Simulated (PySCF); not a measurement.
# A survey of $^{29}$Si NMR shifts

[PySCF: shielding tensors at PBE0/pcSseg-1 (GIAO); geometry: GFN2-xTB; non-relativistic; a single conformation; equivalent nuclei averaged; gas phase]

Shieldings were converted by a linear fit to measured shifts: $^{29}$Si (scatter 8.9 ppm rms, 25.8 ppm with the 6 outliers that the fit left out vs TMS, solution or neat liquid). Occasional misses reach two or three times the rms, and more in compound classes unlike the fitted ones.

**Question.** Give the $^{29}$Si shifts of `O=C([SiH3])O[SiH2][SiH3]`, `CS[SiH2][Si@@H](C=O)[SiH2][SiH3]`, `C[SiH](C)O[SiH](P)P`, `CC[Si](P)(P)O[SiH3]`, `CC(=O)[SiH2][Si@H]([SiH3])S[SiH3]`, `ClC[SiH2]O[SiH2]c1ccco1`, `[SiH3]p1[pH][pH]1`.

**Answer.** 
| compound | environment | δ (ppm) |
| --- | --- | --- |
| [O:1]=[C:2]([SiH3:3])[O:4][SiH2:5][SiH3:6] | Si5: silicon bonded to O, Si, 2 H | -32.7 |
| [O:1]=[C:2]([SiH3:3])[O:4][SiH2:5][SiH3:6] | Si3: silicon bonded to C, 3 H | -76.0 |
| [O:1]=[C:2]([SiH3:3])[O:4][SiH2:5][SiH3:6] | Si6: silicon bonded to Si, 3 H | -105.5 |
| [CH3:1][S:2][SiH2:3][Si@@H:4]([CH:5]=[O:6])[SiH2:7][SiH3:8] | Si3: silicon bonded to S, Si, 2 H | -42.4 |
| [CH3:1][S:2][SiH2:3][Si@@H:4]([CH:5]=[O:6])[SiH2:7][SiH3:8] | Si4: silicon bonded to C, 2 Si, H | -80.1 |
| [CH3:1][S:2][SiH2:3][Si@@H:4]([CH:5]=[O:6])[SiH2:7][SiH3:8] | Si8: silicon bonded to Si, 3 H | -101.0 |
| [CH3:1][S:2][SiH2:3][Si@@H:4]([CH:5]=[O:6])[SiH2:7][SiH3:8] | Si7: silicon bonded to 2 Si, 2 H | -106.2 |
| [CH3:1][SiH:2]([CH3:3])[O:4][SiH:5]([PH2:6])[PH2:7] | Si5: silicon bonded to O, 2 P, H | -4.1 |
| [CH3:1][SiH:2]([CH3:3])[O:4][SiH:5]([PH2:6])[PH2:7] | Si2: silicon bonded to 2 C, O, H | -9.2 |
| [CH3:1][CH2:2][Si:3]([PH2:4])([PH2:5])[O:6][SiH3:7] | Si3: silicon bonded to C, O, 2 P | 21.4 |
| [CH3:1][CH2:2][Si:3]([PH2:4])([PH2:5])[O:6][SiH3:7] | Si7: silicon bonded to O, 3 H | -41.7 |
| [CH3:1][C:2](=[O:3])[SiH2:4][Si@H:5]([SiH3:6])[S:7][SiH3:8] | Si5: silicon bonded to S, 2 Si, H | -48.8 |
| [CH3:1][C:2](=[O:3])[SiH2:4][Si@H:5]([SiH3:6])[S:7][SiH3:8] | Si8: silicon bonded to S, 3 H | -58.0 |
| [CH3:1][C:2](=[O:3])[SiH2:4][Si@H:5]([SiH3:6])[S:7][SiH3:8] | Si4: silicon bonded to C, Si, 2 H | -76.5 |
| [CH3:1][C:2](=[O:3])[SiH2:4][Si@H:5]([SiH3:6])[S:7][SiH3:8] | Si6: silicon bonded to Si, 3 H | -88.6 |
| [Cl:1][CH2:2][SiH2:3][O:4][SiH2:5][c:6]1[cH:7][cH:8][cH:9][o:10]1 | Si3: silicon bonded to C, O, 2 H | -29.7 |
| [Cl:1][CH2:2][SiH2:3][O:4][SiH2:5][c:6]1[cH:7][cH:8][cH:9][o:10]1 | Si5: silicon bonded to C, O, 2 H | -40.6 |
| [SiH3]p1[pH][pH]1 | silicon bonded to P, 3 H | -47.6 |

Time and hardware: 7 timed runs behind this (PBE0/pcSseg-1 NMR shielding; inputs of 9 to 20 atoms) needed 6.7 s to 1.9 min of wall time each (median 68 s), on one thread of various Arm Neoverse and Intel Xeon processors. The hosts were shared, so the times are rough.
